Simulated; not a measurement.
A set of 12 reactions (ligand exchange), with CCSD(T)/CBS values in kJ/mol:

| reaction | ΔE |
| --- | --- |
| `[AlH2][NH][SiH2]O[SiH3]` + `CC(F)S` → `CC(F)S[SiH3]` + `O[SiH2][NH][AlH2]` | 54.6 |
| `CB[NH][AlH][CH3]` + HBr → `[CH3][AlH][Br]` + `CBN` | -93.1 |
| `OC(F)(F)N[SiH3]` + `BNC=C` → `BN([SiH3])C=C` + `NC(O)(F)F` | 14.2 |
| `[ZnH][CH2]C1CO1` + `OC(F)F` → `FC(F)[O][ZnH]` + `CC1CO1` | -87.8 |
| `N#C[SiH]1CS1` + HCl → `Cl[SiH]1CS1` + `C#N` | -62.8 |
| `N[SiH](F)[SiH2][SiH3]` + `[NH2][GeH2][NH2]` → `[NH2][GeH2][NH][SiH](N)F` + `[SiH3][SiH3]` | -96.6 |
| `CO[SiH2]P` + `[NH2][ZnH]` → `P[NH][ZnH]` + `CO[SiH3]` | 38.1 |
| `BB(C)C` + `N=C(O)Cl` → `BOC(=N)Cl` + `CBC` | -115.1 |
| `C[SiH](O)[Si](O)(O)O` + `O[SiH](O)F` → `C[Si@H](O)O[Si@@H](O)F` + `O[SiH](O)O` | -158.8 |
| `C[SiH](O)[Si](O)(O)O` + CH₃OH → `CO[Si](O)(O)O` + `C[SiH2]O` | -129.4 |
| `C=C1[Se][SiH]1[SiH3]` + `BN[SiH2]Cl` → `BN([SiH3])[SiH2]Cl` + `C=C1[SiH2][Se]1` | -29.9 |
| `C=CC[SiH](F)Cl` + `S[SiH2]Cl` → `F[SiH](Cl)S[SiH2]Cl` + `C=CC` | -55.9 |

Program: an electronic-structure code. Geometries: PBE0-D4/def2-TZVP. ΔE: electronic, gas phase. CBS: MP2 limit from def2 TZ/QZ plus the TZ coupled-cluster correction, frozen cores. This one scheme is used for every species. DFT in def2-TZVPP. B3LYP here is the variant with VWN-RPA as its local correlation; programs differ in this. For Br, Ge, Se outer-core shells are correlated without core-valence functions, which leaves a few kJ/mol of doubt a bond. Scalar relativity is left out up to krypton. Each species was taken in one conformer, which may not be the lowest.

(1) Give the mean, mean absolute and largest difference (level minus CCSD(T)/CBS, kJ/mol) for: PBE-D4, r2SCAN-D4, PBE0-D4, B3LYP-D4, ωB97X-V, B2PLYP, PBE, r2SCAN, MP2/def2-TZVPP, CCSD/def2-TZVPP, CCSD(T)/def2-TZVPP, MP2/def2-QZVPP, SCS-MP2/def2-QZVPP, CCSD/CBS(def2). (Estimate.)

The largest T1 diagnostic in the set is 0.016, for `[NH2][ZnH]` (customary mark 0.02).

CCSD(T)/CBS is a level of theory with its own doubt, and the functionals carry their triple-zeta basis error, so these figures describe this set and don't rank the functionals.

Answers

(1) The program gave:
| level | mean | mean absolute | largest |
| --- | --- | --- | --- |
| PBE-D4 | 10.5 | 13.7 | 30.4 |
| r2SCAN-D4 | 3.1 | 4.8 | 10.5 |
| PBE0-D4 | 6.4 | 9.2 | 18.7 |
| B3LYP-D4 | 1.9 | 3.5 | 6.5 |
| ωB97X-V | 1.5 | 2.8 | 5.2 |
| B2PLYP | 0.0 | 3.2 | 6.8 |
| PBE | 11.0 | 14.0 | 30.1 |
| r2SCAN | 3.0 | 4.9 | 10.5 |
| MP2/def2-TZVPP | -2.5 | 3.8 | -8.0 |
| CCSD/def2-TZVPP | -0.6 | 3.8 | 6.7 |
| CCSD(T)/def2-TZVPP | 0.4 | 2.4 | 4.3 |
| MP2/def2-QZVPP | -2.9 | 3.3 | -6.7 |
| SCS-MP2/def2-QZVPP | -3.6 | 5.1 | -9.5 |
| CCSD/CBS(def2) | -1.0 | 2.3 | -4.1 |

Wall-clock times of runs on species here (2 to 15 atoms): PBE-D4/def2-TZVPP single point (47 runs), 0.25 to 8.5 s each on 2 to 4 threads, plus one NVIDIA H100 GPU for 7 of the runs; B3LYP-D4/def2-TZVPP single point (47 runs), 0.25 to 10 s each on 2 to 4 threads, plus one NVIDIA H100 GPU for 7 of the runs; MP2/def2-QZVPP single point (36 runs), 4.7 to 46 s each on 2 to 4 threads, plus one NVIDIA H100 GPU for 6 of the runs; PBE0-D4/def2-TZVP vibrational analysis (36 runs), 1.5 s to 4.3 min each on 2 to 4 threads, plus one NVIDIA H100 GPU for one of the runs. They ran on various AMD EPYC, Arm Neoverse and Intel Xeon processors (where recorded). Some hosts and some GPUs were shared, so the times are rough. The program was a development build.
